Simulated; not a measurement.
Charge is removed step by step from the 6d (averaged over the sub-levels emptied) level of Lv, starting from [Rn] 5f14 6d10 7s2 7p4. Calculated with a radial shooting solver on a logarithmic mesh with Libxc functionals: Dirac Kohn-Sham, PBE, spin-unpolarised, spherical densities, finite nucleus; open shells are shared between the two j in proportion to 2j + 1; Fermi nuclear charge, rms radius 6.12 fm (estimated from 0.836 A^(1/3) + 0.57 fm).

removed (e),E - E(0) (eV),eigenvalue (eV),E minus straight line (eV)
0,0.000,-25.751,0.000
0.1,2.628,-26.813,-0.504
0.2,5.363,-27.895,-0.901
0.3,8.208,-28.997,-1.188
0.4,11.163,-30.117,-1.365
0.5,14.232,-31.253,-1.428
0.6,17.414,-32.406,-1.378
0.7,20.713,-33.573,-1.211
0.8,24.129,-34.755,-0.926
0.9,27.665,-35.950,-0.523
1,31.320,-37.158,0.000

Removing the whole electron costs 31.320 eV by Delta-SCF, against 25.751 eV from minus the eigenvalue at the starting occupation. Slater's transition state (half an electron removed) gives 31.253 eV. Integrating minus the eigenvalue over the occupation (Janak's theorem) gives 31.320 eV. The mean slope of the eigenvalue, de/dn, is 11.4 eV per electron.

Cost: 11 timed runs behind this needed 0.18 to 0.19 s of wall time each (median 0.19 s), on one thread (processor not recorded).
